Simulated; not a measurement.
Consider the substitution at a C–Si bond: `N[SiH2]CO` + `NCN` → `NCNCO` + `N[SiH3]`.

Calculated with an electronic-structure code (gas phase, PBE0-D4/def2-TZVP geometries, no zero-point term in ΔE). CCSD(T)/CBS is the MP2 limit (def2-TZVPP, def2-QZVPP) plus CCSD(T) − MP2 in def2-TZVPP, frozen cores. This one scheme is used for every species. One conformer a species, not always the lowest.

`N[SiH2]CO`:

```xyz
11

N    -0.983    0.389   -1.153
Si    0.455    0.726   -0.247
C     0.656   -0.752    0.904
O    -0.599   -1.095    1.470
H    -1.609    1.149   -1.370
H    -0.951   -0.265   -1.920
H     0.174    1.976    0.505
H     1.686    0.909   -1.073
H     1.096   -1.605    0.363
H     1.344   -0.520    1.723
H    -1.269   -0.911    0.799
```

`NCN`:

Cartesian coordinates in Å:
```
N -0.829 0.165 -1.041
C 0.344 -0.232 -0.306
N 0.194 -0.123 1.141
H -1.646 -0.278 -0.637
H -0.972 1.166 -0.979
H 1.188 0.346 -0.707
H 0.549 -1.284 -0.526
H 0.944 -0.607 1.620
H 0.229 0.847 1.434
```

`NCNCO`:

Z-matrix (Å, degrees):
```
C
N 1 1.440
N 1 1.456 2 113.3
H 1 1.100 2 106.4 3 125.8
H 1 1.094 2 108.6 3 -119.2
C 2 1.423 1 116.5 3 -77.7
H 2 1.012 1 110.6 3 52.3
H 3 1.013 1 110.7 2 -166.9
H 3 1.013 1 109.8 2 73.6
O 6 1.427 2 116.7 1 56.8
H 6 1.096 2 108.2 1 -178.4
H 6 1.092 2 108.9 1 -60.7
H 10 0.961 6 108.1 2 64.0
```

`N[SiH3]`:

```xyz
7

N    -0.926   -0.394    0.353
Si    0.552    0.329   -0.149
H    -0.906   -1.215    0.936
H    -1.705   -0.429   -0.284
H     1.411    0.493    1.051
H     1.343   -0.436   -1.160
H     0.233    1.652   -0.746
```

```
    species  HF/def2-QZVPP energy (Eh)
`N[SiH2]CO`                 -460.30688
      `NCN`                 -150.31916
    `NCNCO`                 -264.26027
  `N[SiH3]`                 -346.36300
```

**Question.** Work out ΔE.

**Answer.** ΔE = (-264.26027) + (-346.36300) − (-460.30688) − (-150.31916) = 0.00277 Eh = +7.3 kJ/mol. CCSD(T)/CBS gives +17.8 kJ/mol.

Largest T1 diagnostic among the species: 0.011.

In def2-TZVPP, CCSD(T) changes the Hartree–Fock value by +6.9 kJ/mol (the triples alone add +0.2 kJ/mol) and MP2 changes it by +7.8 kJ/mol.

Wall-clock times of runs on species here (7 to 13 atoms): PBE0-D4/def2-TZVPP single point (4 runs), 0.6 to 4.5 s each on 2 to 4 threads; PBE0-D4/def2-TZVP relaxation (4 runs), 4 to 37 s each on 2 to 4 threads; MP2/def2-QZVPP single point (3 runs), 14 to 44 s each on 2 to 4 threads; CCSD(T)/def2-QZVPP single point, 49 s on 4 threads; PBE0-D4/def2-TZVP vibrational analysis (3 runs), 15 s to 3.1 min each on 2 to 4 threads; CCSD(T)/def2-TZVPP single point (4 runs), 3.6 s to 7.9 min each on 2 to 4 threads. They ran on various Arm Neoverse processors. The hosts were shared with other jobs. The program was a development build.
